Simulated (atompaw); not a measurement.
antimony (Sb): variants of one PAW (atompaw) potential

Base potential:

- Element: Sb (Z = 51)
- Generator: atompaw 4.2.0.5
- Type: PAW
- Functional: LDA (PW92)
- Relativity: scalar-relativistic
- Frozen core: [Ar] 3d10
- Valence charge: 23
- Reference configuration: 4s2 4p6 4d10 5s2 5p0 (charge +3)
- Partial waves: 4s (bound): rc 1.25 bohr; 5s (bound): rc 1.55 bohr; 4p (bound): rc 1.50 bohr; 5p (bound, empty): rc 1.55 bohr; 4d (bound): rc 0.95 bohr; 4d channel at -2.85 Ry: rc 1.55 bohr
- Local potential: troulliermartins scheme with l = 3 at 0.5 Ry, radius 1.20 bohr
- Core correction: smooth core density matched at 1.20 bohr
- Augmentation charge: sinc compensation charge, radius 1.45 bohr; PAW radius 1.55 bohr; waves and projectors: custom rrkj vanderbiltortho

All-electron outer shells of the reference configuration (LDA (PW92), scalar-relativistic, ld1.x):

```json
{"shell": "3d", "level (eV)": "-545.93", "outermost node (bohr)": "–", "outermost maximum (bohr)": "0.24"}
{"shell": "4s", "level (eV)": "-178.12", "outermost node (bohr)": "0.39", "outermost maximum (bohr)": "0.72"}
{"shell": "4p", "level (eV)": "-131.19", "outermost node (bohr)": "0.39", "outermost maximum (bohr)": "0.76"}
{"shell": "4d", "level (eV)": "-62.95", "outermost node (bohr)": "0.38", "outermost maximum (bohr)": "0.84"}
{"shell": "5s", "level (eV)": "-39.40", "outermost node (bohr)": "0.94", "outermost maximum (bohr)": "1.81"}
{"shell": "5p", "level (eV)": "-29.25", "outermost node (bohr)": "1.03", "outermost maximum (bohr)": "2.08"}
```

Cutoffs, loose and tight: the cutoffs (Ry, on a coarse ladder) from which the occupation-weighted sum of valence levels, in a spherical-Bessel basis at the reference potential, stays within 10 and 1 mRy of its value at 400 Ry. They see the waves, projectors and local potential, not the compensation charge or the core. A dash means not determined.

A true bound ghost makes a file unfit for plane-wave use even where its test errors are small: the radial tests pick states by their node count and pass the ghost by.

```tsv
change	outcome	cutoff, loose	cutoff, tight	bound ghosts
base	generated	120 Ry	230 Ry	s
wave 4d channel at -2.85 Ry: rc 1.55 bohr becomes 4d channel at -3.81 Ry: rc 1.55 bohr	failed: atompaw: The overlap operator has at least one negative eigenvalue!	–	–	–
core correction smooth core density matched at 1.32 bohr	generated	120 Ry	230 Ry	s
augmentation sinc compensation charge, radius 1.22 bohr; PAW radius 1.55 bohr; waves and projectors: custom rrkj vanderbiltortho	generated	120 Ry	230 Ry	s
augmentation sinc compensation charge, radius 1.45 bohr; PAW radius 1.55 bohr; waves and projectors: custom rrkj gramschmidtortho	generated	120 Ry	230 Ry	s
wave 4d channel at -2.85 Ry: rc 1.55 bohr becomes 4d channel at -2.85 Ry: rc 0.78 bohr	failed: atompaw: The overlap operator has at least one negative eigenvalue!	–	–	–
reference 4s2 4p6 4d10 5s1.75 5p3.25	failed: atompaw: The overlap operator has at least one negative eigenvalue!	–	–	–
local potential troulliermartins scheme with l = 3 at 0.5 Ry, radius 0.84 bohr	failed: atompaw: The overlap operator has at least one negative eigenvalue!	–	–	–
```

(1) What comes out with this change to the base: local potential bessel scheme, radius 1.20 bohr?

Answers

(1) outcome: generated; cutoff, loose: 140 Ry; cutoff, tight: 230 Ry; bound ghosts: none.

Cost: 9 timed runs behind this (4 unconverged or failed) lasted 0.98 to 2.3 s of wall time each (median 1.3 s), on one thread (processor not recorded).
